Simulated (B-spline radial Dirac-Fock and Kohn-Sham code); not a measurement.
**Sg⁵⁺: photoemission with 1470 eV photons**

System: Sg⁵⁺, [Rn] 5f14 6d1 (predicted ground configuration).

The run's input, task.json:

```json
{"items": [{
  "Z": 106,
  "q": 5,
  "cfg": [[1, 0, 2], [2, 0, 2], [2, 1, 6], [3, 0, 2], [3, 1, 6], [3, 2, 10], [4, 0, 2], [4, 1, 6], [4, 2, 10], [4, 3, 14], [5, 0, 2], [5, 1, 6], [5, 2, 10], [5, 3, 14], [6, 0, 2], [6, 1, 6], [6, 2, 1]],
  "A": 269,
  "rrms": 5.9666,
  "do": ["binding", "quiet", "photo"],
  "hv": [27.8, 68.8, 78.7, 87.2, 174.0, 247.0, 279.0, 536.0, 610.0, 1470.0, 1770.0, 1910.0, 3260.0, 3510.0, 3620.0, 6930.0, 8270.0, 15600.0, 16800.0, 23400.0, 35200.0, 40200.0, 120000.0, 157000.0]
}]}
```

Run with: `python xray_run.py task.json out`

Level of theory: independent-particle photoionisation in a Dirac-Hartree-Slater potential with a Latter tail, all multipoles, thresholds from Dirac-Fock ΔSCF; a radial finite-basis atomic code. The asymmetry parameter β is from the dipole term alone. Kinetic energies are from the vacuum level. Open shells are spread statistically over j, without multiplet splitting.

```
subshell  electrons  binding (eV)  kinetic (eV)  σ (kb)      β
   4d3/2          4        1403.3         66.73     173  -0.16
   4d5/2          6        1312.7         157.3     295  -0.01
   4f5/2          6         851.7         618.3     625   0.60
   4f7/2          8         826.4         643.6     804   0.65
      5s          2         665.8         804.2    12.0   0.78
   5p1/2          2         567.8         902.2    7.95   0.47
   5p3/2          4         425.8        1044.2    47.5   0.83
   5d3/2          4         281.7        1188.3    52.0   0.65
   5d5/2          6         260.7        1209.3    79.7   1.12
   5f5/2          6         93.97        1376.0    72.3   0.99
   5f7/2          8         90.36        1379.6    91.3   1.03
      6s          2         157.2        1312.8    3.11   0.99
   6p1/2          2         122.5        1347.5    1.96   0.81
   6p3/2          4         94.72        1375.3    8.98   0.98
   6d3/2        0.4         58.17        1411.8   0.651   0.78
   6d5/2        0.6         56.32        1413.7   0.968   1.22
```

Branching ratios of the spin-orbit partners (statistical value in brackets): 4d 1.71 (1.50), 4f 1.29 (1.33), 5p 5.98 (2.00), 5d 1.53 (1.50), 5f 1.26 (1.33), 6p 4.58 (2.00), 6d 1.49 (1.50).

Run: 12 s of CPU time on 1 thread of Neoverse-N1 (shared host), peak memory 0.46 GiB.

Values without a named source are computed, but for edge energies of neutral atoms, which are taken from tables.
